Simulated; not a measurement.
C2H5FSi, SMILES `C=C(F)[SiH3]`. The species carries charge 0 and has multiplicity 1.

```xyz
9

C    -1.552    0.269   -0.056
C    -0.301    0.535    0.284
F    -0.039    1.652    1.005
Si    1.217   -0.490   -0.126
H    -2.369    0.923    0.227
H    -1.773   -0.620   -0.632
H     0.765   -1.665   -0.910
H     2.173    0.324   -0.919
H     1.880   -0.929    1.127
```

Question: What are the harmonic wavenumbers in cm⁻¹ at PBE0-D4/def2-TZVP (finite differences of forces, unscaled)? (An estimate is asked.)

Answer: The calculation gave: 132, 223, 340, 390, 630, 668, 689, 767, 914, 914, 930, 946, 956, 1224, 1396, 1701, 2237, 2241, 2250, 3171, 3270.

Question: Is this a minimum?

Answer: Yes, all 21 modes are real.

Question: Give the ideal-gas thermochemistry at 298.15 K and 1 bar (rigid rotor, harmonic oscillator; point group Cs, symmetry number 1).

Answer: Zero-point energy 155.4 kJ/mol; H(298) − E = 172.3 kJ/mol; entropy 306.7 J/(mol·K), of which translation 162.9, rotation 106.0, vibration 37.8; G(298) − E = 80.8 kJ/mol.

Wall-clock times of runs on this molecule (9 atoms): PBE0-D4/def2-TZVP relaxation, 22 s; PBE0-D4/def2-TZVP vibrational analysis, 94 s. They ran on 2 threads of Arm Neoverse V2. The hosts were shared with other jobs. The program was a development build.
